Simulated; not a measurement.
Program: an electronic-structure code. Geometries: PBE0-D4/def2-TZVP. ΔE: electronic, gas phase. CCSD(T)/CBS adds triple-zeta CCSD(T) − MP2 to the extrapolated MP2 energy (def2 sets, frozen cores). DFT in def2-TZVPP. B3LYP here is the variant with VWN-RPA as its local correlation; programs differ in this. One conformer a species, not always the lowest. Close contacts that the SMILES don't draw, and that count in the energies: Al···S 2.49 Å in `CSC[CH2][AlH2]`.

Reaction (isomerisation): `C[CH](C)[AlH][SH]` → `CSC[CH2][AlH2]`

`C[CH](C)[AlH][SH]`:

Cartesian coordinates in Å:
```
C -1.647 -0.128 0.324
C -0.310 -0.275 -0.408
C 0.208 1.074 -0.895
Al 0.956 -1.292 0.702
S 2.913 -0.474 1.241
H -1.552 0.505 1.212
H -2.053 -1.090 0.649
H -2.399 0.343 -0.320
H -0.486 -0.912 -1.288
H -0.530 1.577 -1.531
H 1.128 0.981 -1.477
H 0.416 1.749 -0.058
H 0.635 -2.730 1.286
H 2.720 0.671 0.563
```

`CSC[CH2][AlH2]`:

Cartesian coordinates in Å:
```
C 2.108 -0.207 -0.505
S 0.856 0.808 0.290
C -0.607 0.646 -0.808
C -1.777 0.429 0.149
Al -0.767 -0.654 1.492
H 2.403 0.243 -1.452
H 1.732 -1.219 -0.653
H 2.971 -0.233 0.161
H -0.429 -0.240 -1.421
H -0.661 1.520 -1.462
H -2.627 -0.024 -0.366
H -2.114 1.385 0.561
H -0.275 -2.083 0.954
H -0.811 -0.373 3.059
```

Question: Is it downhill or uphill in electronic energy at CCSD(T)/CBS, and by how much? (An estimate is asked.)

Answer: Computed: Uphill: ΔE = +124.8 kJ/mol.

Question: What do these levels give: PBE-D4, PBE0-D4, ωB97X-V, B2PLYP, r2SCAN, PBE0, B3LYP, SCS-MP2/def2-TZVPP, CCSD/def2-TZVPP, HF/def2-QZVPP, SCS-MP2/def2-QZVPP, HF/CBS(def2)? (Estimate.)

Answer: Computed: PBE-D4 114.3, PBE0-D4 117.5, ωB97X-V 118.5, B2PLYP 128.8, r2SCAN 121.4, PBE0 120.2, B3LYP 130.3, SCS-MP2/def2-TZVPP 126.2, CCSD/def2-TZVPP 130.8, HF/def2-QZVPP 138.4, SCS-MP2/def2-QZVPP 125.2, HF/CBS(def2) 138.3 kJ/mol.

Largest T1 diagnostic among the species: 0.010.

In def2-TZVPP, CCSD(T) changes the Hartree–Fock value by −11.8 kJ/mol (the triples alone add −3.8 kJ/mol) and MP2 changes it by −12.4 kJ/mol. The D4 term adds −6.0 kJ/mol with B3LYP and −2.7 kJ/mol with PBE0; it sums over pairs of atoms, weighted by their polarisabilities, and B3LYP, whose exchange is more repulsive, gets the larger term.

Wall times of runs on species here (14 atoms): PBE-D4/def2-TZVPP single point (2 runs), 3.6 to 4 s each; PBE0-D4/def2-TZVPP single point (2 runs), 4.1 to 4.7 s each; wB97X-V/def2-TZVPP single point (2 runs), 11 to 12 s each; MP2/def2-QZVPP single point (2 runs), 37 to 40 s each; PBE0-D4/def2-TZVP vibrational analysis, 4.6 min; CCSD(T)/def2-TZVPP single point (2 runs), 15 min each. They ran on 4 threads of Arm Neoverse V1 or Arm Neoverse V2. The hosts were shared, so the times are rough. The program was a development build.
